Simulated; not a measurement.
`COCCN` and `NC[CH2][SbH2]` differ in one atom or group.

PBE0-D4/def2-TZVP geometries, multiplicity 1. Each molecule was computed in one conformer, which needn't be the lowest.

Elements past krypton have def2 core potentials.  Spin–orbit coupling is left out; it splits and shifts lone-pair levels of the heavy atoms by tenths of an eV.

```csv
property,`COCCN`
zero-point energy (PBE0-D4/def2-TZVP) / kJ/mol,332.0
HOMO energy (ωB97M-V/def2-TZVPP) / eV,-9.13
size of the dipole moment (B3LYP/def2-TZVPP) / D,1.22
HOMO–LUMO gap (PBE/def2-TZVPP) / eV,5.55
HOMO–LUMO gap (ωB97M-V/def2-TZVPP) / eV,11.70
LUMO energy (B3LYP/def2-TZVPP) / eV,0.78
```

(1) Give the same properties after the change, and the shifts. (Best estimate.)

Answers

(1) Computed: 
| property | `NC[CH2][SbH2]` | shift |
| --- | --- | --- |
| zero-point energy (PBE0-D4/def2-TZVP) / kJ/mol | 253.4 | -78.6 |
| HOMO energy (ωB97M-V/def2-TZVPP) / eV | -9.08 | 0.05 |
| size of the dipole moment (B3LYP/def2-TZVPP) / D | 1.20 | -0.02 |
| HOMO–LUMO gap (PBE/def2-TZVPP) / eV | 4.50 | -1.05 |
| HOMO–LUMO gap (ωB97M-V/def2-TZVPP) / eV | 10.46 | -1.24 |
| LUMO energy (B3LYP/def2-TZVPP) / eV | -0.43 | -1.21 |

With PBE0 the HOMO falls by 0.16 eV and the LUMO falls by 1.32 eV, so the gap narrows by about 1.16 eV. PBE moves the HOMO by -0.19 eV and ωB97M-V by 0.05 eV. The zero-point energy changes by -78.6 kJ/mol with -6 modes. Dipoles are sizes alone; their direction can turn.

Positive LUMOs are unbound, so they and the gaps depend on the basis.

B3LYP here is the variant with VWN-RPA as its local correlation; programs differ in this.

Wall times of runs on species here (12 to 14 atoms): PBE0-D4/def2-TZVPP single point (2 runs), 3.7 to 5.5 s each; B97M-V/def2-TZVPP single point (2 runs), 12 to 18 s each; wB97M-V/def2-TZVPP single point (2 runs), 15 to 21 s each; PBE0-D4/def2-TZVP relaxation (2 runs), 30 to 38 s each; PBE0-D4/def2-TZVP vibrational analysis (2 runs), 3.1 to 5.1 min each. They ran on 4 threads of Arm Neoverse N1 or Arm Neoverse V1. The hosts were shared with other jobs. The program was a development build.
